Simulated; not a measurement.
Ligand exchange: CH9NSi2 + In(NH2)3 → Si2N2H8 + In(CH3)(NH2)2

Species: CH9NSi2 `CN([SiH3])[SiH3]`, singlet; In(NH2)3, singlet; Si2N2H8 `NN([SiH3])[SiH3]`, singlet; In(CH3)(NH2)2, singlet. The partners trade CH3 for NH2: N–CH3 and In–NH2 bonds give way to N–NH2 and In–CH3.

Shapes, held fixed at every level: PBE0-D4/def2-TZVP. Flexible molecules stand in one conformer, not always the lowest. Programs: an electronic-structure code. The zero-point and thermal change to 298 K, harmonic and unscaled (PBE0-D4/def2-TZVP), is -1.5 kJ/mol.

| level | kind | ΔH(298 K) (kJ/mol) | less CCSD(T)/def2-TZVPP |
| --- | --- | --- | --- |
| HF/def2-TZVPP | Hartree–Fock | +119.8 | +4.8 |
| r2SCAN-D4/def2-TZVPP | meta-GGA | +110.6 | -4.4 |
| MP2/def2-SVP | perturbation theory | +112.3 | -2.7 |
| MP2/def2-TZVPP | perturbation theory | +120.2 | +5.2 |
| CCSD/def2-SVP | coupled cluster or CI | +106.6 | -8.4 |
| CCSD/def2-TZVPP | coupled cluster or CI | +115.5 | +0.5 |
| CCSD(T)/def2-TZVPP | coupled cluster or CI | +115.0 | 0.0 |

The highest level, CCSD(T)/def2-TZVPP, gives ΔH(298 K) = +115.0 kJ/mol; the levels span +106.6 to +120.2. The column of differences is taken from that level and isn't an error. No measured value is set beside it here. For atoms past krypton def2 sets carry core potentials with scalar relativity. Outer-core shells of In are correlated, in sets that cover them unevenly.

Cost: 16 timed runs behind this (inputs of 10 to 13 atoms) took 1.8 s to 11 min of wall time each (median 22 s), on 4 threads of various Intel Xeon processors (where recorded). For example: CCSD(T)/def2-SVP single point (4 runs), 2.5 to 11 s each; PBE0-D4/def2-TZVP vibrational analysis (4 runs), 79 s to 3.9 min each. Each time covers all that its run computed. Some hosts were shared, so the times are rough. The program was a development build.
